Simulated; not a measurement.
Values are calculated unless marked as measured or tabulated.
Fm III, configuration [Xe] 4f14 5d9 5f12 6s2 6p6 7s1 (not the ground configuration). Code: a radial shooting solver on a logarithmic mesh with Libxc functionals. Model: Dirac Kohn-Sham, BLYP, spin-unpolarised, spherical densities, finite nucleus; open shells are shared between the two j in proportion to 2j + 1; Fermi nuclear charge, rms radius 5.89 fm (estimated from 0.836 A^(1/3) + 0.57 fm).

X-ray form factor f0, the Fourier transform of the density (f0(0) = 98):

| sin(theta)/lambda (1/angstrom) | f0 (electrons) |
|---|---|
| 0.05 | 96.931 |
| 0.1 | 94.027 |
| 0.15 | 89.949 |
| 0.2 | 85.307 |
| 0.25 | 80.515 |
| 0.3 | 75.831 |
| 0.4 | 67.347 |
| 0.5 | 60.327 |
| 0.6 | 54.601 |
| 0.8 | 45.825 |
| 1 | 39.302 |
| 1.25 | 33.025 |
| 1.5 | 27.977 |
| 2 | 20.396 |

Time and hardware: the run behind this took 0.27 s of wall time on one thread (processor not recorded).
